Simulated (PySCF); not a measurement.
Trends in electronic spectra. Theory: TDDFT PBE0/def2-SVPD, vertical, gas phase, core orbitals frozen in the response (PySCF). Geometries: GFN2-xTB; one conformer of each isolated species. Triplets are in the Tamm–Dancoff approximation.

Question: Rank by computed lowest singlet excitation energy, lowest first.
A. `COc1ccc[n+]([S-])n1`
B. `C=CC[Si@H](Cl)N=C`
C. `N#C[C@@]1(F)O[C@@H]1C(F)F`
D. `c1(c(Cl)sc(s1)=S)C#N`
E. `CC(=O)C1=NN=C(C)S1`
F. `C[S@@](=O)C1=CN=NC=C1`
G. `C=Cc1ccc(F)cc1`
H. `C1(/C(C(=C)C=1)=C\F)C=C`

Answer: A (2.43 eV), D (3.00 eV), F (3.36 eV), E (3.59 eV), B (3.93 eV), H (4.24 eV), G (4.82 eV), C (7.23 eV).

```csv
SMILES,S1 (eV),α (au),gap (eV),f (S1),LUMO (eV),S1 mainly
COc1ccc[n+]([S-])n1,2.43,112.1,3.65,0.000,-2.36,H-1→L (99%)
N#Cc1sc(=S)sc1Cl,3.00,131.4,4.42,0.000,-2.81,H-1→L (99%)
C[S@@](=O)c1ccnnc1,3.36,94.1,5.00,0.004,-1.89,H→L (97%)
CC(=O)c1nnc(C)s1,3.59,94.2,5.30,0.000,-2.49,H→L (64%)
C=CC[Si@H](Cl)N=C,3.93,96.6,6.00,0.000,-1.27,H→L (80%)
C=CC1=CC(=C)/C1=C/F,4.24,107.1,4.74,0.124,-1.70,H→L (50%)
C=Cc1ccc(F)cc1,4.82,96.1,5.45,0.114,-1.20,H→L (48%)
N#C[C@@]1(F)O[C@@H]1C(F)F,7.23,55.3,9.06,0.002,-0.97,H→L+1 (64%)
```

H and L stand for HOMO and LUMO.

Mean S1 by what the SMILES shows (count): a double or triple bond but no aromatic ring 5.13 eV (3); an aromatic ring 3.44 eV (5).

- `COc1ccc[n+]([S-])n1`: Löwdin shares by element: HOMO sulfur 57%, carbon 20% or more, nitrogen 11% or more; LUMO nitrogen 34%, sulfur 20%, carbon 17% or more (atoms not listed hold the other 29%).
- `N#Cc1sc(=S)sc1Cl`: Löwdin shares by element: HOMO sulfur 60%, carbon 11% or more (atoms not listed hold the other 28%); LUMO sulfur 59%, carbon 35% or more.
- `C[S@@](=O)c1ccnnc1`: Löwdin shares by element: HOMO nitrogen 72%, carbon 14% or more; LUMO carbon 38% or more, nitrogen 36% (atoms not listed hold the other 25%).
- `CC(=O)c1nnc(C)s1`: Löwdin shares by element: HOMO nitrogen 56%, oxygen 20%, carbon 8% or more (atoms not listed hold the other 17%); LUMO oxygen 17%, carbon 16% or more, nitrogen 15% or more, sulfur 15% (atoms not listed hold the other 37%).
- `C=CC[Si@H](Cl)N=C`: Löwdin shares by element: HOMO nitrogen 46%, carbon 19% or more, silicon 9% (atoms not listed hold the other 25%); LUMO carbon 41% or more, nitrogen 32%, hydrogen 6% or more, silicon 6%.
- `C=CC1=CC(=C)/C1=C/F`: Löwdin shares by element: HOMO carbon 62% or more (atoms not listed hold the other 38%); LUMO carbon 68% or more (atoms not listed hold the other 32%).
- `C=Cc1ccc(F)cc1`: Löwdin shares by element: HOMO carbon 62% or more (atoms not listed hold the other 38%); LUMO carbon 58% or more (atoms not listed hold the other 42%).
- `N#C[C@@]1(F)O[C@@H]1C(F)F`: Löwdin shares by element: HOMO carbon 29% or more, nitrogen 20%, oxygen 17% (atoms not listed hold the other 34%); LUMO carbon 51% or more, nitrogen 30% (atoms not listed hold the other 19%).

Cost: 8 timed runs behind this (TDDFT PBE0/def2-SVPD; inputs of 9 to 16 atoms) took 33 to 80 s of wall time each (median 63 s), on one thread of various Arm Neoverse and Intel Xeon processors (where recorded). Some hosts were shared with other jobs, which can slow a run.
